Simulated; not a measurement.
Someone meant to run CCSD/STO-3G run with an electronic-structure code on C$_{3}$H$_{10}$BO$_{3}$ (SMILES COB(OC)[OH+]C), charge +1, singlet, at a GFN2-xTB geometry.

Input for the program:
Input:
```yaml
crystal:
  periodic: [false, false, false]
  atoms:
    - {symbol: C, position_ang: [0.15683431, 2.53425652, -0.34785853]}
    - {symbol: O, position_ang: [-0.53708415, 1.31730493, -0.09618469]}
    - {symbol: B, position_ang: [-0.12483788, 0.08001048, 0.00055359]}
    - {symbol: O, position_ang: [-0.80250431, -1.02543469, 0.18071736]}
    - {symbol: C, position_ang: [-2.22288310, -1.16389613, 0.26844763]}
    - {symbol: O, position_ang: [1.38032908, -0.19975549, -0.13585076]}
    - {symbol: C, position_ang: [1.90550999, -1.52900677, 0.09327589]}
    - {symbol: H, position_ang: [0.84460794, 2.42826681, -1.18766603]}
    - {symbol: H, position_ang: [0.69494662, 2.85168721, 0.54740565]}
    - {symbol: H, position_ang: [-0.59875153, 3.27995768, -0.59103949]}
    - {symbol: H, position_ang: [-2.71528689, -0.19472882, 0.22236326]}
    - {symbol: H, position_ang: [-2.44643146, -1.65871481, 1.21278740]}
    - {symbol: H, position_ang: [-2.54765464, -1.79182191, -0.56050416]}
    - {symbol: H, position_ang: [1.94869990, 0.47036884, 0.27633700]}
    - {symbol: H, position_ang: [2.91138608, -1.57342308, -0.32151260]}
    - {symbol: H, position_ang: [1.91459255, -1.77025310, 1.15555638]}
    - {symbol: H, position_ang: [1.25538843, -2.22643081, -0.42914037]}
basis:
  gaussian:
    orbitals: STO-3G
total_charge: 1
magnetization: {spin_polarized: true, initial_magnetization: 2}
correlation: {method: ccsd}
```

Output, abridged:

```
Functional definition: HF
651 factors; integrals over basis functions are off by at most 6.9e-5 eV
mean field evaluation 1: about -9889.4963 eV, gradient 2.2e1 eV
mean field evaluation 2: about -9889.9271 eV, gradient 2.2e1 eV
mean field evaluation 4: about -9895.1841 eV, gradient 3.5e0 eV
mean field evaluation 8: about -9895.5483 eV, gradient 4.1e-1 eV
mean field evaluation 16: about -9895.6055 eV, gradient 1.5e-6 eV
mean field evaluation 32: about -9895.6054 eV, gradient 1.4e-2 eV
mean field evaluation 64: about -9892.8862 eV, gradient 8.1e0 eV
mean field evaluation 96: about -9886.6217 eV, gradient 2.5e1 eV
mean field evaluation 128: about -9890.7129 eV, gradient 3.7e0 eV
mean field evaluation 160: about -9894.3660 eV, gradient 1.8e-1 eV
mean field evaluation 192: about -9891.3841 eV, gradient 5.2e-1 eV
mean field evaluation 224: about -9892.2991 eV, gradient 1.0e-3 eV
mean field evaluation 256: about -9894.3356 eV, gradient 9.0e-1 eV
mean field evaluation 288: about -9886.1572 eV, gradient 1.7e1 eV
mean field -9895.60547961 eV, -363.6567938933 hartree, gradient 1.5e-6 eV, S^2 2.009275; 11 other end points of the search recorded, 0 dependent functions left out
determinant -9895.60547961 eV, -363.6567938933 hartree, with singles and doubles -9906.11902460 eV, -364.0431595455 hartree
determinant -9894.36687275 eV, -363.6112759308 hartree, with singles and doubles -9904.23125922 eV, -363.9737854474 hartree
determinant -9894.31293966 eV, -363.6092939265 hartree, with singles and doubles -9904.22914670 eV, -363.9737078137 hartree
determinant -9892.29908333 eV, -363.5352860711 hartree, with singles and doubles -9903.60601811 eV, -363.9508082605 hartree
7 core orbitals not correlated
reference -9895.60547961 eV, -363.6567938933 hartree; 22, 20 occupied and 16, 18 virtual orbitals, 651 factors
second order -7.92611582 eV of doubles, -0.00000000 eV of singles
cycle   1  -10.51358682 eV  change   -4.2e-5 eV  update   5.0e-3
cycle   2  -10.51427582 eV  change   -6.9e-4 eV  update   3.5e-3
cycle   3  -10.51478129 eV  change   -5.1e-4 eV  update   2.7e-3
cycle   4  -10.51526548 eV  change   -4.8e-4 eV  update   1.4e-3
cycle   5  -10.51841771 eV  change   -3.2e-3 eV  update   7.6e-4
cycle   6  -10.52024622 eV  change   -1.8e-3 eV  update   3.2e-4
cycle   7  -10.52076753 eV  change   -5.2e-4 eV  update   2.0e-4
cycle   8  -10.52054711 eV  change    2.2e-4 eV  update   1.4e-4
cycle   9  -10.52036685 eV  change    1.8e-4 eV  update   9.6e-5
cycle  10  -10.52040859 eV  change   -4.2e-5 eV  update   6.2e-5
cycle  11  -10.52048655 eV  change   -7.8e-5 eV  update   3.6e-5
cycle  12  -10.52048225 eV  change    4.3e-6 eV  update   1.5e-5
Total energy: -9906.12596186 eV, -364.0434144850 hartree
```

Problem. What went wrong, and how is it mended?

Solution. 2 unpaired electrons were typed, another state of the same parity. The run ends without an error, but with the wrong result: -364.04341 Eh against -364.33034 Eh for the correct input (180.0 kcal/mol). Signs: <S^2> 2.01 in place of 0.00. Mend: 0.
```diff
 total_charge: 1
-magnetization: {spin_polarized: true, initial_magnetization: 2}
+magnetization: {spin_polarized: false}
 correlation: {method: ccsd}
```
